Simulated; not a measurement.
Charge is removed step by step from the 6p (averaged over the sub-levels emptied) level of Rf, starting from [Rn] 5f14 6d2 7s2. Method: Dirac Kohn-Sham, LDA (Slater exchange, Perdew-Wang correlation), spin-unpolarised, spherical densities, point nucleus; open shells are shared between the two j in proportion to 2j + 1; computed with a radial shooting solver on a logarithmic mesh with Libxc functionals. At the starting occupation the eigenvalue is -36.040 eV. Estimate the energy to remove one whole electron from this level, the eigenvalue at the end, and how far E(n) bends from a straight line.

Answer. Delta-SCF 41.210 eV; final eigenvalue -46.763 eV; the deviation from the straight line is -1.346 eV at 0.5 electron removed, the largest on the grid computed. Slater's transition state (half an electron removed) gives 41.117 eV. Integrating minus the eigenvalue over the occupation (Janak's theorem) gives 41.210 eV. The mean slope of the eigenvalue, de/dn, is 10.7 eV per electron.

Timing: 11 timed runs behind this took 0.31 to 0.34 s of wall time each (median 0.32 s), on one thread (processor not recorded).
